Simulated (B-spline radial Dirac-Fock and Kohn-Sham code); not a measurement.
**Compton profile of No²⁴⁺**

System: nobelium as No²⁴⁺ in the configuration 1s2 2s2 2p6 3s2 3p6 3d10 4s2 4p6 4d10 4f14 5s2 5p6 5d10.

Calculated with a radial B-spline solver, using the impulse approximation on configuration-average Dirac-Fock orbitals. pz is in atomic units of momentum; subshell profiles are per electron, for a selection of subshells; open shells are spread over both j values by their weights.

```
 pz   J total   J 2s1/2   J 3p1/2   J 4d5/2   J 5d5/2
  2     4.065    0.0225    0.0288    0.0511     0.102
2.5     3.830    0.0224    0.0288    0.0510    0.0963
  3     3.544    0.0222    0.0288    0.0508    0.0863
  4     2.925    0.0219    0.0286    0.0497    0.0572
  5     2.407    0.0215    0.0283    0.0470    0.0296
  7     1.807    0.0204    0.0271    0.0366   0.00772
 10     1.228    0.0183    0.0234    0.0171   0.00615
 15    0.6248    0.0140    0.0144   0.00320   0.00134
 20    0.3637   0.00986   0.00671   0.00227  0.000530
 30    0.1519   0.00389   0.00133   0.00132  0.000357
 40   0.07486   0.00135   0.00101  0.000429  0.000121
 60   0.02511  0.000525  0.000676  4.01e-05  1.14e-05
100  0.006316  0.000394  0.000134    < 1e-6    < 1e-6
```

Q: What is the peak value J(0), and which subshell contributes most to it?

A: J(0) = 4.436. The 5d5/2 subshell gives the largest part, 14 %.

Mean momentum ⟨p⟩ by subshell (a.u.): 1s1/2 138, 2s1/2 48.9, 2p1/2 62.8, 2p3/2 46.7, 3s1/2 23.7, 3p1/2 28.1, 3p3/2 23.3, 3d3/2 28.0, 3d5/2 26.7, 4s1/2 12.8, 4p1/2 14.4, 4p3/2 12.5, 4d3/2 14.1, 4d5/2 13.6, 4f5/2 15.1, 4f7/2 14.9, 5s1/2 6.93, 5p1/2 7.54, 5p3/2 6.75, 5d3/2 7.22, 5d5/2 7.00.
